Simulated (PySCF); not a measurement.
Job file and geometry (Å, from GFN2-xTB) of an NMR shielding run on SMILES COC(C)(BBr)OC, C₄H₁₀BBrO₂, GIAO PBE0/pcSseg-1 NMR shielding, non-relativistic, gas phase in PySCF; density fitting, a coarse starting grid and PySCF grid level 2 are the driver's defaults:

```
$ OMP_NUM_THREADS=1 python probes_run.py task.json out

{"job": {"kind": "nmr", "xc": "PBE0", "basis": "pcSseg-1"}, "charge": 0, "multiplicity": 1}
C     -1.501462    -1.381055     0.611746
O     -0.674165    -0.302614     0.984944
C     -0.102644     0.420944    -0.101714
C      0.680227     1.574897     0.567197
B     -1.159762     1.087167    -1.113156
Br    -2.621947     1.984853    -0.439431
O      0.745691    -0.422750    -0.866927
C      1.831302    -1.012959    -0.175110
H     -2.431425    -1.037164     0.142919
H     -0.988122    -2.056912    -0.079126
H     -1.739268    -1.908520     1.533387
H      1.249940     2.116941    -0.183942
H     -0.011038     2.249185     1.065890
H      1.352841     1.165459     1.315956
H     -0.974855     1.063595    -2.266096
H      1.528051    -1.348040     0.819733
H      2.670900    -0.316855    -0.088040
H      2.136977    -1.869856    -0.773211
```

Q: What does the program print?

A: 
```
coarse grid: 68312 points
cycle   1  E = -2906.7836859189  dE = -2.850e-01  |g| = 1.005e+00  |ddm| = 3.713e+00
cycle   2  E = -2906.6956297322  dE =  8.806e-02  |g| = 1.094e+00  |ddm| = 1.412e+00
cycle   3  E = -2906.8849032968  dE = -1.893e-01  |g| = 2.305e-01  |ddm| = 1.014e+00
cycle   4  E = -2906.8931595648  dE = -8.256e-03  |g| = 4.921e-02  |ddm| = 1.564e-01
cycle   5  E = -2906.8935052437  dE = -3.457e-04  |g| = 1.133e-02  |ddm| = 4.272e-02
cycle   6  E = -2906.8935324432  dE = -2.720e-05  |g| = 3.526e-03  |ddm| = 1.167e-02
cycle   7  E = -2906.8935345732  dE = -2.130e-06  |g| = 1.324e-03  |ddm| = 3.758e-03
final grid: 145256 points
cycle   8  E = -2906.8934870372  dE =  4.159e-07  |g| = 2.106e-03  |ddm| = 3.021e-03
cycle   9  E = -2906.8934856186  dE =  1.419e-06  |g| = 3.536e-03  |ddm| = 4.164e-03
cycle  10  E = -2906.8934878395  dE = -2.221e-06  |g| = 1.534e-04  |ddm| = 2.609e-03
cycle  11  E = -2906.8934878449  dE = -5.353e-09  |g| = 1.362e-05  |ddm| = 1.198e-04
cycle  12  E = -2906.8934878449  dE = -4.320e-11  |g| = 5.016e-06  |ddm| = 1.807e-05
converged SCF energy = -2906.8934878449

GIAO shielding tensors (ppm)
atom      isotropic    diamagn.    paramagn.     s11        s22        s33       span
  0 C      132.834     245.408    -112.573     99.869    115.042    183.592     83.723
  1 O      270.074     398.992    -128.918    228.367    258.796    323.059     94.691
  2 C       76.969     244.196    -167.228     60.012     80.805     90.089     30.077
  3 C      164.773     249.758     -84.986    146.483    163.819    184.015     37.532
  4 B       15.231     191.461    -176.230    -40.599    -20.116    106.407    147.007
  5 Br    2044.806    3124.379   -1079.573   1299.091   1968.526   2866.802   1567.711
  6 O      285.097     397.711    -112.614    210.548    304.888    339.856    129.309
  7 C      138.012     245.738    -107.726    109.688    120.359    183.988     74.300
  8 H       28.507      29.920      -1.414     22.528     29.579     33.413     10.885
  9 H       28.089      30.825      -2.736     23.333     26.972     33.961     10.628
 10 H       28.245      29.209      -0.964     24.168     25.384     35.182     11.013
 11 H       30.926      30.402       0.525     27.294     28.186     37.299     10.005
 12 H       30.544      30.873      -0.329     25.440     31.085     35.108      9.668
 13 H       29.859      31.379      -1.520     25.783     29.268     34.527      8.743
 14 H       24.042      29.597      -5.554     21.073     23.588     27.467      6.394
 15 H       27.932      31.101      -3.169     23.390     26.928     33.478     10.088
 16 H       28.352      29.907      -1.555     23.773     26.376     34.907     11.135
 17 H       28.256      29.260      -1.004     24.005     25.921     34.841     10.836
```

Relativistic effects, spin–orbit coupling among them, are left out; they matter for Br and for the light atoms bonded to it.

Size and cost of the density-fitted run: 210 basis functions, 77 s wall time on 1 thread of an Arm Neoverse N1, shared host; peak memory 0.95 GiB.
